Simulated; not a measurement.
## Molecular dynamics, step by step

C₂H₈AlFS, singlet, PBE-D4/def2-SVP. Settings (timestep in fs, temperature in K; T counts 33 degrees of freedom):

```yaml
hamiltonian: {xc: pbe, dispersion: d4}
md: {n_steps: 80, timestep: 0.5, temperature: 100, ensemble: nvt_nose_hoover, seed: 828, initial_velocities: maxwell_boltzmann}
```

Start, the saddle point found with PBE0-D4 in triple zeta (not stationary at another level):

```tsv
atom	x (Å)	y (Å)	z (Å)
Al1	-0.6165	-0.1492	0.0073
C2	1.1065	-0.1286	1.1560
C3	-0.3657	-0.8821	-1.7692
F4	-1.8959	-0.5741	0.9812
H5	0.4053	1.2158	0.7295
S6	-0.5661	2.2560	0.0460
H7	2.0293	-0.0875	0.5737
H8	0.9308	-1.1833	1.4228
H9	1.2689	0.3706	2.1149
H10	0.4493	-0.3825	-2.3006
H11	-0.1281	-1.9494	-1.7312
H12	-1.2714	-0.7696	-2.3714
H13	-1.3464	2.2640	1.1410
```

```json
{"step": "0", "time (fs)": "0.00", "potential energy less the start (meV)": "0.0", "kinetic energy (meV)": "142.2", "T (K)": "100"}
{"step": "5", "time (fs)": "2.50", "potential energy less the start (meV)": "14.4", "kinetic energy (meV)": "127.7", "T (K)": "90"}
{"step": "10", "time (fs)": "5.00", "potential energy less the start (meV)": "64.8", "kinetic energy (meV)": "77.6", "T (K)": "55"}
{"step": "15", "time (fs)": "7.50", "potential energy less the start (meV)": "64.4", "kinetic energy (meV)": "78.1", "T (K)": "55"}
{"step": "20", "time (fs)": "10.00", "potential energy less the start (meV)": "11.2", "kinetic energy (meV)": "131.1", "T (K)": "92"}
{"step": "25", "time (fs)": "12.50", "potential energy less the start (meV)": "-11.6", "kinetic energy (meV)": "154.1", "T (K)": "108"}
{"step": "30", "time (fs)": "15.00", "potential energy less the start (meV)": "-10.4", "kinetic energy (meV)": "153.0", "T (K)": "108"}
{"step": "35", "time (fs)": "17.50", "potential energy less the start (meV)": "23.9", "kinetic energy (meV)": "119.3", "T (K)": "84"}
{"step": "40", "time (fs)": "20.00", "potential energy less the start (meV)": "-10.4", "kinetic energy (meV)": "153.5", "T (K)": "108"}
{"step": "45", "time (fs)": "22.50", "potential energy less the start (meV)": "-54.5", "kinetic energy (meV)": "198.0", "T (K)": "139"}
{"step": "50", "time (fs)": "25.00", "potential energy less the start (meV)": "-135.3", "kinetic energy (meV)": "278.4", "T (K)": "196"}
{"step": "55", "time (fs)": "27.50", "potential energy less the start (meV)": "-129.8", "kinetic energy (meV)": "273.4", "T (K)": "192"}
{"step": "60", "time (fs)": "30.00", "potential energy less the start (meV)": "-172.8", "kinetic energy (meV)": "315.8", "T (K)": "222"}
{"step": "65", "time (fs)": "32.50", "potential energy less the start (meV)": "-235.4", "kinetic energy (meV)": "377.2", "T (K)": "265"}
{"step": "70", "time (fs)": "35.00", "potential energy less the start (meV)": "-294.3", "kinetic energy (meV)": "434.1", "T (K)": "305"}
{"step": "75", "time (fs)": "37.50", "potential energy less the start (meV)": "-347.4", "kinetic energy (meV)": "483.0", "T (K)": "340"}
{"step": "80", "time (fs)": "40.00", "potential energy less the start (meV)": "-306.9", "kinetic energy (meV)": "438.2", "T (K)": "308"}
```

Step 60, positions (Å) and forces (eV/Å):

```json
{"atom": "Al1", "x": "-0.552", "y": "-0.214", "z": "0.065", "Fx": "0.110", "Fy": "-0.599", "Fz": "0.084"}
{"atom": "C2", "x": "1.141", "y": "-0.216", "z": "1.166", "Fx": "0.025", "Fy": "0.217", "Fz": "0.672"}
{"atom": "C3", "x": "-0.402", "y": "-0.846", "z": "-1.805", "Fx": "0.570", "Fy": "0.564", "Fz": "-0.219"}
{"atom": "F4", "x": "-1.963", "y": "-0.591", "z": "0.970", "Fx": "0.358", "Fy": "0.222", "Fz": "-0.274"}
{"atom": "H5", "x": "0.505", "y": "1.687", "z": "0.640", "Fx": "-0.353", "Fy": "0.451", "Fz": "-0.074"}
{"atom": "S6", "x": "-0.589", "y": "2.316", "z": "0.015", "Fx": "0.213", "Fy": "0.031", "Fz": "0.083"}
{"atom": "H7", "x": "2.068", "y": "0.010", "z": "0.565", "Fx": "-0.367", "Fy": "-0.266", "Fz": "0.375"}
{"atom": "H8", "x": "1.224", "y": "-1.240", "z": "1.617", "Fx": "0.176", "Fy": "0.065", "Fz": "-0.396"}
{"atom": "H9", "x": "1.168", "y": "0.413", "z": "2.117", "Fx": "-0.026", "Fy": "-0.173", "Fz": "-0.726"}
{"atom": "H10", "x": "0.478", "y": "-0.440", "z": "-2.392", "Fx": "-0.303", "Fy": "-0.187", "Fz": "0.588"}
{"atom": "H11", "x": "-0.247", "y": "-1.950", "z": "-1.751", "Fx": "-0.288", "Fy": "0.096", "Fz": "-0.236"}
{"atom": "H12", "x": "-1.272", "y": "-0.560", "z": "-2.433", "Fx": "-0.176", "Fy": "-0.417", "Fz": "0.124"}
{"atom": "H13", "x": "-1.297", "y": "2.335", "z": "1.183", "Fx": "0.060", "Fy": "-0.005", "Fz": "0.000"}
```

Last step (80):

```
13
angstrom
Al -0.5257 -0.2770 0.0990
C 1.1239 -0.2837 1.1662
C -0.4200 -0.8090 -1.8018
F -1.9557 -0.5769 0.9430
H 0.5743 2.2022 0.7167
S -0.6030 2.3539 0.0001
H 2.0413 0.0482 0.5842
H 1.4689 -1.2481 1.6306
H 1.0132 0.4886 2.0031
H 0.5289 -0.4488 -2.3147
H -0.3776 -1.9381 -1.7951
H -1.3381 -0.6236 -2.4192
H -1.2642 2.3352 1.1656
```

Hardware: 8 CPU threads of an Arm Neoverse V2, shared host. Wall time 52 s; peak host memory 0.66 GiB.
